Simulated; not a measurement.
Results of a calculation; reference values are marked as such.
Ds I, configuration [Hg] 5f14 6p4 6d9 7s1 6f2 (a chosen configuration; the ground configuration is not known).

Code: a radial shooting solver on a logarithmic mesh with Libxc functionals. Model: scalar-relativistic Kohn-Sham, PBE, spin-unpolarised, spherical densities, point nucleus.

Energy parts (hartree):
part                        energy
total                  -44797.1087
kinetic                 59339.4105
electron-nucleus      -119422.9401
Hartree                 15946.4813
exchange-correlation     -660.0603

Orbitals (lengths in bohr, moments of r in powers of bohr):
| orbital | occ. | eigenvalue (hartree) | <r> | <r^4> |
|---|---|---|---|---|
| 1s | 2 | -6771.301 | 0.01007 | 6.829e-08 |
| 2s | 2 | -1366.986 | 0.04236 | 8.430e-06 |
| 2p | 6 | -1032.776 | 0.04256 | 0.00001010 |
| 3s | 2 | -364.6320 | 0.1106 | 0.0003006 |
| 3p | 6 | -275.4255 | 0.1202 | 0.0004422 |
| 3d | 10 | -220.7119 | 0.1107 | 0.0003552 |
| 4s | 2 | -103.4052 | 0.2361 | 0.005647 |
| 4p | 6 | -74.60263 | 0.2647 | 0.009137 |
| 4d | 10 | -53.77178 | 0.2734 | 0.01113 |
| 4f | 14 | -34.13304 | 0.2601 | 0.01027 |
| 5s | 2 | -26.72059 | 0.4682 | 0.08323 |
| 5p | 6 | -17.22454 | 0.5419 | 0.1526 |
| 5d | 10 | -9.71633 | 0.6133 | 0.2659 |
| 6s | 2 | -5.14119 | 0.9645 | 1.505 |
| 5f | 14 | -2.82443 | 0.7468 | 0.7159 |
| 6p | 4 | -2.63699 | 1.208 | 3.859 |
| 6d | 9 | -0.79334 | 1.701 | 17.80 |
| 7s | 1 | -0.76099 | 2.300 | 51.16 |
| 7p | 0 | -0.33066 | 3.266 | 222.3 |
| 7d | 0 | -0.08367 | 6.460 | 3643 |
| 6f | 2 | -0.02196 | 10.30 | 23380 |

The highest occupied level is 6f at -0.597 eV. The configuration is held as typed, so some empty levels lie below it. Summed over all electrons, <r^2> = 305.4 bohr^2, which gives a Langevin (diamagnetic) susceptibility term of -242 x 10^-6 cm^3/mol. The density falls to 0.001 e/bohr^3 at r = 3.98 bohr.

Time and hardware: the run behind this took 0.31 s on one thread (processor not recorded).
